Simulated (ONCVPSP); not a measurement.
Scattering properties, ONCV potential for niobium

niobium, optimised norm-conserving Vanderbilt (ONCV), made with ONCVPSP 4.0.1 (PBE, scalar-relativistic). Core [Ar] 3d10, reference 4s2 4p6 4d4 5s1. Waves: 4s+5s: rc 1.60 bohr, ncon 4, nbas 8, qcut 7.9 1/bohr, 2 projectors; 4p: rc 1.30 bohr, ncon 4, nbas 8, qcut 6.4 1/bohr, 1 projector; 4d: rc 2.85 bohr, ncon 3, nbas 7, qcut 4.8 1/bohr, 1 projector. Local part: polynomial inside 1.15 bohr (lpopt 4, dvloc0 -1 Ha). Core correction: Teter function, fcfact 3.5, rcfact 1.3.

The phase is arctan(r·R′/R) of the radial function R(r), unwrapped; energies in Ha, scanned from -4 to 5 Ha. A pole is an energy at which the radial function vanishes at the test radius. The pseudo phase is shifted by a multiple of π to meet the all-electron one at the reference energy, and phase errors are pseudo minus all-electron; the curves can meet again beyond the range given. Levels narrower than the energy grid can be missing from the lists of poles.

For each channel, where are the poles, and over which energies does the pseudopotential scatter like the atom?

```
channel  radius (bohr)  reference energy (Ha)  poles, all-electron  poles, pseudo  unbroken range about the reference energy with phases within 0.05 rad  phase error 1 Ha above the reference energy (rad)
      s           1.62                  -0.15                -1.23          -1.23                                                        the whole range                                             -0.000
      p           1.32                  -1.27                 2.04           1.70                                                              below 2.7                                             -0.004
      d           2.89                  -0.11           0.10, 2.47     0.10, 3.35                                                              below 0.5                                             +0.477
```

Phases in the d channel:

```csv
E (Ha),all-electron,pseudo
-3.98,1.431,1.431
-3.74,1.426,1.426
-3.50,1.420,1.420
-3.26,1.414,1.414
-3.02,1.407,1.407
-2.78,1.398,1.399
-2.54,1.389,1.389
-2.30,1.377,1.378
-2.06,1.364,1.364
-1.82,1.347,1.348
-1.58,1.326,1.327
-1.34,1.297,1.298
-1.10,1.256,1.258
-0.86,1.189,1.192
-0.62,1.055,1.060
-0.38,0.607,0.618
-0.14,-1.033,-1.033
0.10,-1.577,-1.571
0.34,-1.794,-1.772
0.58,-2.046,-1.968
0.82,-2.663,-2.333
1.06,-3.814,-3.210
1.30,-4.299,-4.013
1.54,-4.479,-4.322
1.78,-4.573,-4.461
2.02,-4.633,-4.540
2.26,-4.678,-4.592
2.50,-4.717,-4.629
2.74,-4.753,-4.658
2.98,-4.793,-4.681
3.22,-4.843,-4.702
3.46,-4.917,-4.720
3.70,-5.061,-4.738
3.94,-5.497,-4.755
4.18,-6.851,-4.772
4.42,-7.445,-4.791
4.66,-7.616,-4.813
4.90,-7.695,-4.838
```

Cost: the ONCVPSP run behind this took 4.5 s of wall time on one thread (processor not recorded).
